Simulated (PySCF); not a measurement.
The aim was a calculation of C$_{6}$H$_{13}$ (SMILES [CH2]CCCCC), doublet, at a GFN2-xTB geometry with CCSD/STO-3G (PySCF).

PySCF was given this input:
```python
from pyscf import gto, scf, cc

mol = gto.Mole()
mol.atom = '''
C    -2.98430396   -0.66041146   -0.04973240
C    -1.58600614   -0.51915247    0.38081968
C    -0.85691671    0.60359329   -0.40073596
C     0.57074552    0.84124676    0.08712427
C     1.52002337   -0.31817981   -0.20726247
C     2.95401446    0.02034191    0.18271071
H    -3.22259204   -1.20158113   -0.94514443
H    -3.76064498   -0.08153014    0.41167488
Hh    -1.53785710   -0.27248627    1.44434508
H    -1.04629639   -1.45351122    0.20928618
H    -0.84553535    0.34537543   -1.46144559
H    -1.43041506    1.52616864   -0.28778204
H     0.55920612    1.03502542    1.16245642
H     0.95525016    1.73927111   -0.40434564
H     1.48038554   -0.55392746   -1.27334677
H     1.20274833   -1.20545720    0.34319572
H     3.61586505   -0.81709521   -0.02581457
H     3.01601134    0.25037650    1.24428674
H     3.30853527    0.88474228   -0.37490878
'''
mol.basis = 'sto-3g'
mol.spin = 1
mol.verbose = 4
mol.build()

mf = scf.UHF(mol)
mf.kernel()

mycc = cc.CCSD(mf)
mycc.kernel()
print('E(CCSD) = %.10f' % mycc.e_tot)
mf.analyze()
```

It wrote (shortened):

```
Traceback (most recent call last):
  File "input.py", line 28, in <module>
  File "site-packages/pyscf/gto/mole.py", line 2558, in build
  File "site-packages/pyscf/gto/mole.py", line 394, in format_atom
  File "site-packages/pyscf/gto/mole.py", line 394, in <listcomp>
  File "site-packages/pyscf/gto/mole.py", line 373, in str2atm
  File "site-packages/pyscf/data/elements.py", line 1218, in _atom_symbol
RuntimeError: Unsupported atom symbol HH
```

### Question
Diagnose this run.

### Answer
The element symbol of atom 9 was typed as Hh. The program stops before any SCF cycle: `RuntimeError: Unsupported atom symbol HH`. Mend: type H.
```diff
-Hh    -1.53785710   -0.27248627    1.44434508
+    H    -1.53785710   -0.27248627    1.44434508
```
The mended run converges to -232.37161 Eh.
